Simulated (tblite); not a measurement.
Species: C2H4F4PSi (doublet state).
Numbering: `[F:1][CH:2][Si@@H:3]([PH2:4])[C:5]([F:6])([F:7])[F:8]` (hydrogens: H9 on C2; H10 on Si3; H11, H12 on P4)

Computed with GFN2-xTB (tblite), gas phase: L-BFGS steps from a force-field or distance-geometry start until the largest atomic force falls under 0.01 eV/Å.

Step 42: E = -800.3998 eV
```
atom  x, y, z in Å  |  force x, y, z in eV/Å
F1      0.3784    2.7974    1.0206    0.036   0.040   0.000
C2     -0.3708    1.7228    0.7608   -0.016  -0.051  -0.002
Si3     0.3098    0.3531   -0.2721    0.005  -0.004   0.020
P4      1.6444   -1.0691    0.8565    0.036  -0.016  -0.024
C5     -1.2314   -0.7973   -0.5864    0.006  -0.007   0.003
F6     -0.9203   -2.1008   -0.4110    0.010  -0.017   0.010
F7     -1.7116   -0.7009   -1.8385   -0.026   0.024  -0.004
F8     -2.2630   -0.5477    0.2401   -0.020   0.009  -0.015
H9     -1.2807    1.7235    1.3441   -0.019   0.007  -0.012
H10     0.7172    0.8288   -1.6004    0.008  -0.020   0.019
H11     2.8086   -0.3273    0.6984   -0.019   0.007   0.001
H12     1.9206   -1.8832   -0.2381   -0.001   0.029   0.006
```

Step 43: E = -800.4004 eV
```
atom  x, y, z in Å  |  force x, y, z in eV/Å
F1      0.3914    2.7855    1.0340    0.033   0.043  -0.003
C2     -0.3701    1.7237    0.7575   -0.012  -0.051   0.007
Si3     0.3081    0.3508   -0.2725   -0.014  -0.019   0.013
P4      1.6471   -1.0680    0.8561    0.020  -0.008  -0.014
C5     -1.2364   -0.7979   -0.5870    0.029  -0.005   0.007
F6     -0.9232   -2.1012   -0.4131    0.005  -0.020   0.019
F7     -1.7188   -0.7035   -1.8386   -0.025   0.038   0.013
F8     -2.2661   -0.5490    0.2426   -0.010   0.005  -0.033
H9     -1.2849    1.7317    1.3329   -0.020   0.008  -0.013
H10     0.7154    0.8233   -1.6019    0.011  -0.018   0.013
H11     2.8085   -0.3209    0.7041   -0.019   0.014  -0.001
H12     1.9304   -1.8753   -0.2403    0.001   0.015  -0.008
```

Step 44: E = -800.4009 eV
```
atom  x, y, z in Å  |  force x, y, z in eV/Å
F1      0.4013    2.7760    1.0422    0.035   0.052   0.001
C2     -0.3696    1.7236    0.7563   -0.014  -0.054   0.009
Si3     0.3064    0.3473   -0.2701   -0.030  -0.034   0.007
P4      1.6528   -1.0682    0.8555   -0.005  -0.001   0.003
C5     -1.2420   -0.7989   -0.5869    0.046  -0.002   0.009
F6     -0.9281   -2.1024   -0.4152    0.000  -0.017   0.024
F7     -1.7250   -0.7036   -1.8385   -0.017   0.046   0.027
F8     -2.2717   -0.5506    0.2435    0.005   0.002  -0.042
H9     -1.2904    1.7418    1.3221   -0.020   0.005  -0.013
H10     0.7151    0.8179   -1.5996    0.012  -0.017   0.008
H11     2.8111   -0.3161    0.7086   -0.017   0.026  -0.004
H12     1.9413   -1.8673   -0.2440    0.005  -0.005  -0.027
```

Step 45: E = -800.4014 eV
```
atom  x, y, z in Å  |  force x, y, z in eV/Å
F1      0.4096    2.7688    1.0476    0.013   0.028  -0.002
C2     -0.3691    1.7223    0.7568   -0.002  -0.026   0.017
Si3     0.3044    0.3432   -0.2670   -0.030  -0.037   0.001
P4      1.6588   -1.0688    0.8546   -0.024   0.001   0.013
C5     -1.2467   -0.8000   -0.5863    0.045  -0.001   0.008
F6     -0.9332   -2.1040   -0.4168   -0.007  -0.012   0.022
F7     -1.7302   -0.7021   -1.8380   -0.001   0.044   0.033
F8     -2.2775   -0.5523    0.2431    0.019   0.000  -0.037
H9     -1.2960    1.7516    1.3121   -0.012   0.003  -0.013
H10     0.7153    0.8131   -1.5962    0.010  -0.019   0.005
H11     2.8143   -0.3121    0.7122   -0.018   0.036  -0.008
H12     1.9516   -1.8604   -0.2482    0.006  -0.017  -0.039
```

Task: Estimate the geometry and energy of step 46. (The exact step hangs on the optimiser's Hessian estimate; all steps are aligned on step 45, rigid shifts and turns removed.)

Result: E = -800.4018 eV, largest force 0.046 eV/Å
```
atom  x, y, z in Å  |  force x, y, z in eV/Å
F1      0.4093    2.7687    1.0429    0.015   0.026   0.003
C2     -0.3694    1.7203    0.7597    0.002  -0.017   0.008
Si3     0.3030    0.3386   -0.2606   -0.017  -0.027  -0.003
P4      1.6658   -1.0714    0.8542   -0.037  -0.001   0.016
C5     -1.2493   -0.8008   -0.5853    0.029  -0.002   0.007
F6     -0.9380   -2.1054   -0.4176   -0.014  -0.008   0.013
F7     -1.7315   -0.6977   -1.8372    0.020   0.032   0.026
F8     -2.2832   -0.5531    0.2402    0.027   0.001  -0.015
H9     -1.2999    1.7585    1.3078   -0.019  -0.002  -0.006
H10     0.7182    0.8091   -1.5883    0.008  -0.019   0.001
H11     2.8188   -0.3110    0.7117   -0.022   0.039  -0.011
H12     1.9574   -1.8565   -0.2535    0.008  -0.021  -0.039
```

The energy changes by -0.0005 eV. The first-order estimate −F·Δx gives -0.0007 eV and the mean of the old and new forces, exact on a quadratic surface, -0.0005 eV. The step makes an angle of 76° with the force vector and moves no atom by more than 0.009 Å.

What follows is the cost of the whole relaxation. Time: 0.52 s. Hardware: one thread, Arm Neoverse V1 (aarch64), no GPU, shared host.
